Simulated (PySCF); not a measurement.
The multiplicity was assumed; other spin states weren't computed. The geometry has D8h symmetry (within 0.05 Å) and had no frequency check at the DFT level, so a distortion to lower symmetry isn't ruled out.

Excitations are Tamm–Dancoff values on a coarser integration grid. The basis has no diffuse functions, so Rydberg states are missing or too high.

Cartesian coordinates (Å):
```xyz
16

B      3.2059    -0.0053    -0.0020
N      3.1753     1.3086    -0.0038
B      2.2720     2.2633    -0.0049
N      1.3205     3.1699    -0.0056
B      0.0067     3.2056    -0.0050
N     -1.3072     3.1735    -0.0032
B     -2.2620     2.2703    -0.0017
N     -3.1690     1.3191    -0.0011
B     -3.2061     0.0053     0.0022
N     -3.1753    -1.3086     0.0038
B     -2.2719    -2.2631     0.0047
N     -1.3204    -3.1698     0.0061
B     -0.0066    -3.2058     0.0051
N      1.3073    -3.1738     0.0044
B      2.2619    -2.2704     0.0017
N      3.1687    -1.3190    -0.0006
```
Charge 0, spin multiplicity 1.

Task: What is the computed dipole moment, S1–T1 gap (TDA), T1 excitation (TDA), S1 excitation (TDA), HOMO, brightest of the four lowest singlets (TDA), total energy and LUMO (CAM-B3LYP-D3(BJ)/def2-SVP run with PySCF)?

Result: 
```yaml
dipole_moment: 0.00 D
S1–T1 gap (TDA): 0.22 eV
T1 excitation (TDA): 5.22 eV
S1 excitation (TDA): 5.44 eV
HOMO: -8.82 eV
brightest of the four lowest singlets (TDA): 6.50 eV
total_energy: -636.5705 Ha
LUMO: -0.38 eV
```
